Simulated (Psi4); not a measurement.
The Psi4 input:
```
memory 2 GB

molecule mol {
0 1
  C    -0.011482    0.021363   -1.191901
  C     0.000930   -0.001730    0.096497
  H     0.002496    0.948264   -1.730061
  H    -0.036141   -0.885664   -1.762560
  O     0.012120   -0.022550    1.258131
}

set basis pcseg-1
set reference rhf
set puream false

energy('ccsd(t)')
print_variables()
```

Question: What does this run give for the total energy, number of basis functions, nuclear repulsion energy?

Answer: 
```
Property                         Result
-------------------------  ------------
total energy               -152.1707 Eh
number of basis functions            55
nuclear repulsion energy     59.0017 Eh
```
